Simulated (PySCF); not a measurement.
B(H)2(Cl)(HNMe2) (C₂H₉BClN), SMILES BCl.CNC (of its parts, which are bonded in the computed structure), neutral, multiplicity 1. Coordinates come from a PBE-D3(BJ)/def2-SVP optimisation. The structure was generated by enumeration; whether it is a known compound was not checked.

Level of theory: PBE-D3(BJ)/def2-SVP in PySCF.

Harmonic wavenumbers (cm⁻¹): 124, 202, 233, 264, 337, 390, 473, 637, 678, 810, 903, 912, 1001, 1021, 1029, 1130, 1145, 1150, 1209, 1247, 1356, 1370, 1390, 1413, 1420, 1421, 1441, 2417, 2485, 2985, 2989, 3092, 3092, 3114, 3114, 3396. Rotational constants (GHz): 5.752, 2.408, 2.200; symmetry number 1.

### Question
Work out the zero-point energy and the ideal-gas rigid-rotor harmonic-oscillator thermochemistry at 298.15 K and 1 atm.

### Answer
ZPE = ½ Σ hcν = ½ × 51390 cm⁻¹ = 73.47 kcal/mol. H − E(el) = 78.26 kcal/mol. Entropy in cal/(mol K): translation 39.51, rotation 26.76, vibration 13.42, total 79.69. G − E(el) = 54.50 kcal/mol. Cp = 26.03 cal/(mol K). Modes under 150 cm⁻¹ make the vibrational entropy uncertain.
